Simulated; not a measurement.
Reaction (substitution at a C–S bond): `CO[SiH2]SC` + `N=CCO` → `COCC=N` + `CO[SiH2]S`

Isolated molecules relaxed with PBE0-D4/def2-TZVP; ΔE leaves out vibrations. CBS: MP2 limit from def2 TZ/QZ plus the TZ coupled-cluster correction, frozen cores. This one scheme is used for every species. Each species was taken in one conformer, which may not be the lowest.

`CO[SiH2]SC`:

```xyz
13

C    -1.068   -1.797    0.419
O    -0.167   -0.920    1.060
Si    1.205   -0.370    0.349
S     0.845    0.738   -1.422
C    -0.060    2.146   -0.711
H    -1.439   -1.371   -0.519
H    -0.596   -2.762    0.201
H    -1.912   -1.966    1.089
H     1.838    0.477    1.386
H     2.080   -1.489   -0.092
H    -0.306    2.814   -1.536
H     0.560    2.682    0.007
H    -0.981    1.817   -0.233
```

`N=CCO`:

Z-matrix (Å, degrees):
```
C
C 1 1.493
O 1 1.390 2 112.2
H 1 1.101 2 108.1 3 122.8
H 1 1.101 2 108.2 3 -122.8
N 2 1.262 1 118.7 3 0.0
H 2 1.096 1 116.8 3 -180.0
H 3 0.971 1 105.3 2 0.0
H 6 1.016 2 112.9 1 180.0
```

`COCC=N`:

Z-matrix (Å, degrees):
```
C
O 1 1.406
H 1 1.099 2 111.2
H 1 1.090 2 107.2 3 -119.1
H 1 1.097 2 112.1 3 121.4
C 2 1.400 1 112.7 3 -60.3
C 6 1.506 2 112.8 1 -69.9
H 6 1.096 2 106.2 1 171.3
H 6 1.102 2 111.5 1 54.1
N 7 1.262 6 127.4 2 140.4
H 7 1.095 6 114.6 2 -40.8
H 10 1.023 7 110.6 6 -1.9
```

`CO[SiH2]S`:

```xyz
10

C    -0.153    1.618   -0.418
O    -0.279    0.515    0.453
Si   -0.113   -1.034   -0.054
S    -0.076   -2.338    1.616
H    -0.133    2.526    0.186
H     0.772    1.567   -1.003
H    -1.001    1.678   -1.108
H     1.136   -1.140   -0.855
H    -1.275   -1.479   -0.866
H     1.123   -1.913    2.049
```

```csv
species,CCSD(T)/CBS(def2) energy (Eh)
`CO[SiH2]SC`,-843.00374
`N=CCO`,-208.95938
`COCC=N`,-248.19710
`CO[SiH2]S`,-803.74459
```

Question: Work out ΔE.

Answer: ΔE = (-248.19710) + (-803.74459) − (-843.00374) − (-208.95938) = 0.02143 Eh = +0.58 eV.

Largest T1 diagnostic among the species: 0.012.

In def2-TZVPP, CCSD(T) changes the Hartree–Fock value by +0.12 eV (the triples alone add +0.02 eV) and MP2 changes it by +0.20 eV. The D4 term adds +0.05 eV with B3LYP and +0.02 eV with PBE0; it sums over pairs of atoms, weighted by their polarisabilities, and B3LYP, whose exchange is more repulsive, gets the larger term.

B3LYP here is the variant with VWN-RPA as its local correlation; programs differ in this.

Wall times of runs on species here (9 to 13 atoms): PBE0-D4/def2-TZVPP single point (4 runs), 2.4 to 12 s each on 2 to 4 threads, plus one NVIDIA H100 GPU for one of the runs; PBE0-D4/def2-TZVP relaxation (4 runs), 9 to 40 s each on 2 to 4 threads, plus one NVIDIA H100 GPU for 2 of the runs; CCSD(T)/def2-TZVPP single point (4 runs), 2 s to 2.8 min each on 2 to 4 threads, plus one NVIDIA H100 GPU for 2 of the runs; PBE0-D4/def2-TZVP vibrational analysis (3 runs), 42 s to 2.5 min each on 2 threads, plus one NVIDIA H100 GPU for 2 of the runs. They ran on AMD EPYC 7R13 or Arm Neoverse V1. The hosts and some GPUs were shared, and the program was a development build.
